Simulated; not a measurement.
The same redistribution along the group Ti, Zr, Hf.

Calculated with an electronic-structure code (gas phase, PBE0-D4/def2-TZVP geometries, no zero-point term in ΔE). CCSD(T)/CBS adds triple-zeta CCSD(T) − MP2 to the extrapolated MP2 energy (def2 sets, frozen cores). DFT in def2-TZVPP. Elements past krypton have def2 core potentials. For Hf, Ti, Zr outer-core shells are correlated without core-valence functions, which leaves a few kJ/mol of doubt a bond. Scalar relativity is left out up to krypton. One conformer a species, not always the lowest. Close contacts that the SMILES don't draw, and that count in the energies: H···Hf 2.67 Å in `C[O][Hf]1234([F])([N](C)C)[C@H]5[C@@H]1[C@@H]2[C@@H]3[C@H]54`.

| reaction | ωB97X-V (kJ/mol) | B2PLYP (kJ/mol) | r2SCAN-D4 (kJ/mol) | CCSD/CBS(def2) (kJ/mol) | CCSD(T)/CBS(def2) (kJ/mol) |
| --- | --- | --- | --- | --- | --- |
| `C[O][Ti]1234([F])([N](C)C)[C@H]5[C@@H]1[C@@H]2[C@@H]3[C@H]54` + `BN(C)[SiH2]Cl` → `C[O][Ti]1234([Cl])([N](C)C)[C@H]5[C@@H]1[C@@H]2[C@@H]3[C@H]54` + `BN(C)[SiH2]F` | -41 | -58 | -45 | -53 | -61 |
| `C[O][Zr]1234([F])([N](C)C)[C@H]5[C@@H]1[C@@H]2[C@@H]3[C@H]54` + `BN(C)[SiH2]Cl` → `C[O][Zr]1234([Cl])([N](C)C)[C@H]5[C@@H]1[C@@H]2[C@@H]3[C@H]54` + `BN(C)[SiH2]F` | -36 | -44 | -38 | -47 | -48 |
| `C[O][Hf]1234([F])([N](C)C)[C@H]5[C@@H]1[C@@H]2[C@@H]3[C@H]54` + `BN(C)[SiH2]Cl` → `C[O][Hf]1234([Cl])([N](C)C)[C@H]5[C@@H]1[C@@H]2[C@@H]3[C@H]54` + `BN(C)[SiH2]F` | -31 | -38 | -33 | -41 | -40 |

Largest T1 diagnostic: 0.022, for `C[O][Ti]1234([Cl])([N](C)C)[C@H]5[C@@H]1[C@@H]2[C@@H]3[C@H]54`.

Wall times of runs on species here (12 to 26 atoms): PBE0-D4/def2-TZVPP single point (8 runs), 2.5 to 7 s each on 4 to 11 threads, plus one NVIDIA H100 GPU for 6 of the runs; PBE0-D4/def2-TZVP vibrational analysis, 3.1 min on 4 threads. They ran on various AMD EPYC, Arm Neoverse and Intel Xeon processors. The hosts were shared, and the program was a development build.
